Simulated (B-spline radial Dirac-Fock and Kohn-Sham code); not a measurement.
# Magnetic form factor of the 6d shell of Np

System: neutral neptunium in the configuration [Rn] 5f3 6d2 7s2 (an excited configuration).

The computed values come from a radial atomic solver: relativistic Hartree-Fock (Dirac-Fock) wave functions, averaged over the configuration. ⟨j_K⟩ is the integral of the 6d radial density with the spherical Bessel function j_K(4πsr), s = sin θ/λ.

| s (Å⁻¹) | ⟨j0⟩ | ⟨j2⟩ | ⟨j4⟩ |
| --- | --- | --- | --- |
| 0 | 1.0000 | 0.0000 | 0.0000 |
| 0.05 | 0.8314 | 0.0645 | 0.0021 |
| 0.1 | 0.4839 | 0.1735 | 0.0218 |
| 0.15 | 0.1912 | 0.2203 | 0.0600 |
| 0.2 | 0.0301 | 0.1970 | 0.0945 |
| 0.25 | -0.0292 | 0.1415 | 0.1105 |
| 0.3 | -0.0345 | 0.0849 | 0.1078 |
| 0.35 | -0.0197 | 0.0412 | 0.0927 |
| 0.4 | -0.0024 | 0.0134 | 0.0722 |
| 0.45 | 0.0103 | -0.0012 | 0.0515 |
| 0.5 | 0.0169 | -0.0064 | 0.0335 |
| 0.6 | 0.0166 | -0.0030 | 0.0094 |
| 0.7 | 0.0089 | 0.0044 | -0.0005 |
| 0.8 | 0.0020 | 0.0086 | -0.0018 |
| 0.9 | -0.0016 | 0.0090 | 0.0004 |
| 1 | -0.0024 | 0.0072 | 0.0031 |
| 1.1 | -0.0015 | 0.0046 | 0.0049 |
| 1.2 | 0.0000 | 0.0022 | 0.0055 |
| 1.4 | 0.0023 | -0.0004 | 0.0044 |
| 1.6 | 0.0028 | -0.0006 | 0.0022 |

Radial moments of the shell: ⟨r²⟩ = 10.12, ⟨r⁴⟩ = 190.7, ⟨r⁶⟩ = 6271 in powers of bohr.
